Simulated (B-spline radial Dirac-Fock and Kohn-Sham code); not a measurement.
**Compton profile of Ac⁶¹⁺**

System: actinium as Ac⁶¹⁺ in the configuration [Ar] 3d10.

Level of theory: the impulse approximation on relativistic Hartree-Fock (Dirac-Fock) wave functions, averaged over the configuration; an atomic code on a B-spline grid. pz is in atomic units of momentum; subshell profiles are per electron, for a selection of subshells; open shells are spread over both j values by their weights.

| pz | J total | J 3p3/2 | J 3d3/2 | J 3d5/2 |
| --- | --- | --- | --- | --- |
| 0 | 0.7492 | 0.0379 | 0.0245 | 0.0252 |
| 1 | 0.7470 | 0.0379 | 0.0245 | 0.0252 |
| 1.2 | 0.7461 | 0.0379 | 0.0245 | 0.0252 |
| 1.4 | 0.7449 | 0.0379 | 0.0245 | 0.0252 |
| 1.6 | 0.7436 | 0.0379 | 0.0245 | 0.0252 |
| 1.8 | 0.7421 | 0.0378 | 0.0245 | 0.0252 |
| 2 | 0.7404 | 0.0378 | 0.0245 | 0.0252 |
| 2.5 | 0.7354 | 0.0377 | 0.0245 | 0.0252 |
| 3 | 0.7293 | 0.0376 | 0.0245 | 0.0252 |
| 4 | 0.7137 | 0.0371 | 0.0244 | 0.0252 |
| 5 | 0.6937 | 0.0361 | 0.0244 | 0.0251 |
| 7 | 0.6419 | 0.0325 | 0.0242 | 0.0248 |
| 10 | 0.5422 | 0.0235 | 0.0229 | 0.0234 |
| 15 | 0.3680 | 0.00899 | 0.0176 | 0.0176 |
| 20 | 0.2370 | 0.00286 | 0.0109 | 0.0105 |
| 30 | 0.1038 | 0.00175 | 0.00299 | 0.00269 |
| 40 | 0.05143 | 0.00127 | 0.000749 | 0.000627 |
| 60 | 0.01734 | 0.000324 | 6.13e-05 | 4.48e-05 |
| 100 | 0.004083 | 2.22e-05 | 1.51e-06 | < 1e-6 |

J(0) = 0.7492. The 3p3/2 subshell gives the largest part, 20 %.

Mean momentum ⟨p⟩ by subshell (a.u.): 1s1/2 105, 2s1/2 37.3, 2p1/2 48.5, 2p3/2 39.9, 3s1/2 19.1, 3p1/2 22.7, 3p3/2 20.2, 3d3/2 24.1, 3d5/2 23.3.

Values without a named source are computed, but for edge energies of neutral atoms, which are taken from tables.
